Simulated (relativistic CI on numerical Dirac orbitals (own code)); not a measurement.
# Energy levels of Po²³⁺

These numbers are calculated, not measured: Dirac-Coulomb-Breit CI, KLI orbitals optimised for each configuration, QED by a radiative potential, unscaled Slater integrals (own radial code, finite nucleus).

CI space (outside the closed core [Kr]): 4d10 4f14 5s, 4d10 4f14 5p, 4d10 4f13 5s2, 4d10 4f14 5d, 4d10 4f12 5s 5p2, 4d10 4f13 5s 5p, 4d10 4f12 5s2 5p, 4d10 4f13 5p2, 4d10 4f14 5f, 4d10 4f12 5s 5d2, 4d10 4f12 5s2 5d, 4d10 4f14 5g, 4d10 4f13 5s 5d, 4d10 4f13 5p 5d, 4d10 4f12 5s 5p 5d, 4d10 4f14 6s, 4d10 4f12 5s2 5f, 4d10 4f12 5s 5f2, 4d10 4f13 5d2, 4d10 4f13 5p 5f, 4d10 4f14 6p, 4d10 4f13 5s 5f, 4d10 4f13 5s 6s, 4d9 4f14 5s2, 4d10 4f12 5s 5p 5f, 4d10 4f12 5s2 5g, 4d9 4f13 5s2 5p, 4d10 4f14 6d, 4d10 4f13 5s 6p, 4d10 4f12 5s 5p 5g, 4d9 4f13 5s 5p2, 4d10 4f13 5s 5g, 4d10 4f14 6f, 4d10 4f14 7s, 4d9 4f14 5s 5p, 4d10 4f13 5s 6d. Levels of other configurations are missing.

The lowest level is 4d10 4f14 5s 2S_1/2, with 100 % of that term; Hund's rules for 4d10 4f14 5s give 2S with J = 1/2, in agreement.

| No. | Configuration | Term | J | E (eV) | % | Next component (%) | Landé g |
| --- | --- | --- | --- | --- | --- | --- | --- |
| 1 | 4d10 4f14 5s | 2S | 1/2 | 0.000 | 100 |  | 2.000 |
| 2 | 4d10 4f14 5p | 2P° | 1/2 | 52.844 | 100 |  | 0.663 |
| 3 | 4d10 4f13 5s2 | 2F° | 7/2 | 58.227 | 99 | 1 4d10 4f13 5p2 2F° | 1.139 |
| 4 | 4d10 4f13 5s2 | 2F° | 5/2 | 64.258 | 99 | 1 4d10 4f13 5p2 2F° | 0.853 |
| 5 | 4d10 4f14 5p | 2P° | 3/2 | 90.940 | 100 |  | 1.332 |
| 6 | 4d10 4f13 5s 5p | 4D | 7/2 | 104.724 | 37 | 25 4F | 1.208 |
| 7 | 4d10 4f13 5s 5p | 2G | 7/2 | 108.194 | 34 | 28 4D | 1.105 |
| 8 | 4d10 4f13 5s 5p | 4G | 9/2 | 108.574 | 39 | 35 2G | 1.190 |
| 9 | 4d10 4f13 5s 5p | 2D | 5/2 | 108.890 | 27 | 26 4F | 1.079 |
| 10 | 4d10 4f13 5s 5p | 4G | 5/2 | 111.051 | 56 | 22 2F | 0.758 |
| 11 | 4d10 4f13 5s 5p | 2D | 5/2 | 114.739 | 36 | 20 2F | 1.024 |
| 12 | 4d10 4f13 5s 5p | 2G | 7/2 | 114.882 | 42 | 31 4G | 0.989 |
| 13 | 4d10 4f13 5s 5p | 4F | 3/2 | 115.403 | 49 | 35 2D | 0.664 |
| 14 | 4d10 4f13 5s 5p | 4G | 11/2 | 142.736 | 100 |  | 1.270 |
| 15 | 4d10 4f13 5s 5p | 2D | 3/2 | 143.912 | 64 | 35 4D | 0.933 |
| 16 | 4d10 4f13 5s 5p | 4D | 5/2 | 144.401 | 41 | 28 2F | 1.157 |
| 17 | 4d10 4f13 5s 5p | 4F | 7/2 | 145.136 | 34 | 32 2F | 1.224 |
| 18 | 4d10 4f13 5s 5p | 4F | 9/2 | 145.224 | 60 | 23 2G | 1.251 |
| 19 | 4d10 4f13 5s 5p | 4D | 1/2 | 147.657 | 100 |  | -0.008 |
| 20 | 4d10 4f13 5s 5p | 4D | 3/2 | 149.395 | 47 | 30 4F | 0.866 |
| 21 | 4d10 4f13 5s 5p | 2G | 9/2 | 149.870 | 58 | 40 4G | 1.135 |
| 22 | 4d10 4f13 5s 5p | 4F | 5/2 | 150.913 | 35 | 26 2F | 1.026 |
| 23 | 4d10 4f13 5s 5p | 4F | 7/2 | 151.323 | 31 | 31 2F | 1.103 |
| 24 | 4d10 4f13 5s 5p | 2D | 5/2 | 152.671 | 74 | 18 4F | 1.143 |
| 25 | 4d10 4f13 5s 5p | 2G | 9/2 | 153.100 | 83 | 13 4F | 1.139 |
| 26 | 4d10 4f13 5s 5p | 2F | 7/2 | 154.778 | 73 | 18 2G | 1.113 |
| 27 | 4d10 4f13 5s 5p | 2D | 3/2 | 158.170 | 77 | 20 4F | 0.719 |
| 28 | 4d10 4f13 5s 5p | 2G | 7/2 | 159.242 | 71 | 18 2F | 0.950 |
| 29 | 4d10 4f13 5s 5p | 2F | 5/2 | 160.789 | 78 | 9 4G | 0.872 |
| 30 | 4d10 4f13 5p2 | 2F° | 7/2 | 164.099 | 34 | 21 4F° | 1.143 |
| 31 | 4d10 4f12 5s2 5p | 4G° | 11/2 | 169.859 | 62 | 19 2H° | 1.204 |
| 32 | 4d10 4f13 5p2 | 2F° | 5/2 | 170.652 | 38 | 30 4G° | 0.852 |
| 33 | 4d10 4f12 5s2 5p | 2I° | 13/2 | 170.755 | 44 | 29 4I° | 1.118 |
| 34 | 4d10 4f12 5s2 5p | 2F° | 7/2 | 171.497 | 32 | 32 4D° | 1.193 |
| 35 | 4d10 4f12 5s2 5p | 2G° | 9/2 | 172.094 | 34 | 26 2H° | 1.088 |
| 36 | 4d10 4f14 5d | 2D | 3/2 | 173.045 | 99 | 1 4d10 4f13 5s 5p 2D | 0.798 |
| 37 | 4d10 4f12 5s2 5p | 2D° | 3/2 | 175.745 | 43 | 25 2P° | 0.977 |
| 38 | 4d10 4f12 5s2 5p | 2F° | 5/2 | 176.024 | 44 | 29 4G° | 0.878 |
| 39 | 4d10 4f12 5s2 5p | 4I° | 11/2 | 176.116 | 54 | 20 2I° | 0.993 |
| 40 | 4d10 4f12 5s2 5p | 4G° | 9/2 | 176.152 | 35 | 30 4H° | 1.047 |
| 41 | 4d10 4f12 5s2 5p | 4G° | 7/2 | 177.312 | 31 | 25 2G° | 1.026 |
| 42 | 4d10 4f12 5s2 5p | 2H° | 9/2 | 177.922 | 31 | 24 2G° | 0.988 |
| 43 | 4d10 4f12 5s2 5p | 4F° | 5/2 | 178.003 | 40 | 30 4D° | 1.138 |
| 44 | 4d10 4f12 5s2 5p | 4G° | 7/2 | 178.724 | 30 | 28 2F° | 1.054 |
| 45 | 4d10 4f14 5d | 2D | 5/2 | 180.008 | 100 |  | 1.199 |
| 46 | 4d10 4f12 5s2 5p | 4P° | 3/2 | 181.841 | 28 | 21 4D° | 1.223 |
| 47 | 4d10 4f12 5s2 5p | 4G° | 5/2 | 182.328 | 28 | 26 2D° | 1.038 |
| 48 | 4d10 4f12 5s2 5p | 4D° | 1/2 | 182.665 | 43 | 38 2P° | 0.699 |
| 49 | 4d10 4f12 5s2 5p | 4I° | 9/2 | 182.724 | 43 | 38 2H° | 0.865 |
| 50 | 4d10 4f12 5s2 5p | 2K° | 13/2 | 183.512 | 74 | 24 2I° | 0.968 |
| 51 | 4d10 4f12 5s2 5p | 2H° | 11/2 | 183.831 | 65 | 31 2I° | 1.039 |
| 52 | 4d10 4f12 5s2 5p | 2G° | 7/2 | 184.198 | 39 | 24 4H° | 0.916 |
| 53 | 4d10 4f12 5s2 5p | 4P° | 1/2 | 184.223 | 54 | 28 4D° | 1.789 |
| 54 | 4d10 4f12 5s2 5p | 4D° | 3/2 | 185.478 | 49 | 28 2P° | 1.223 |
| 55 | 4d10 4f12 5s2 5p | 2F° | 5/2 | 187.709 | 41 | 25 2D° | 1.019 |
| 56 | 4d10 4f12 5s2 5p | 2D° | 3/2 | 188.407 | 35 | 28 2P° | 1.141 |
| 57 | 4d10 4f13 5p2 | 4F° | 9/2 | 198.478 | 59 | 27 4G° | 1.255 |
| 58 | 4d10 4f12 5s2 5p | 2P° | 1/2 | 198.536 | 83 | 12 4D° | 0.662 |
| 59 | 4d10 4f13 5p2 | 2F° | 5/2 | 199.381 | 47 | 33 4F° | 0.991 |
| 60 | 4d10 4f13 5p2 | 2P° | 3/2 | 199.499 | 62 | 19 2D° | 1.173 |
| 61 | 4d10 4f13 5p2 | 2H° | 11/2 | 199.787 | 64 | 31 4G° | 1.145 |
| 62 | 4d10 4f13 5p2 | 2D° | 5/2 | 200.415 | 70 | 20 4D° | 1.208 |
| 63 | 4d10 4f13 5p2 | 2G° | 7/2 | 200.668 | 43 | 17 4D° | 1.074 |
| 64 | 4d10 4f13 5p2 | 2F° | 7/2 | 201.488 | 51 | 38 4D° | 1.232 |
| 65 | 4d10 4f13 5p2 | 2G° | 9/2 | 202.172 | 66 | 22 4G° | 1.119 |
| 66 | 4d10 4f13 5p2 | 4F° | 3/2 | 203.585 | 75 | 19 2D° | 0.521 |
| 67 | 4d10 4f13 5p2 | 2P° | 1/2 | 205.193 | 67 | 28 4D° | 0.470 |
| 68 | 4d10 4f13 5p2 | 2H° | 9/2 | 205.969 | 60 | 20 2G° | 0.991 |
| 69 | 4d10 4f13 5p2 | 4G° | 7/2 | 206.069 | 40 | 31 2F° | 1.058 |
| 70 | 4d10 4f13 5p2 | 4G° | 5/2 | 206.450 | 50 | 20 2F° | 0.795 |

Energies count from the lowest computed level; ° marks odd parity.

The mean weight of the leading LS term, summed over parents, in these 70 levels is 56 %, and that of the leading jj configuration (from the same eigenvectors) 95 %, so the LS labels are nominal.

At this charge transitions that keep the count of f electrons are usually good to a few per cent. Levels that differ in their count of f electrons can be misplaced by several ten thousand cm⁻¹, since the correlation energy of f electrons is missing or only estimated; rates across such gaps can be off by orders of magnitude.

LS names give the leading component of a level, which can be under half, so a name can repeat, a term be missing and a line seem to break the LS rules.

Run time: the calculation behind this took 15 s on one thread (processor not recorded).
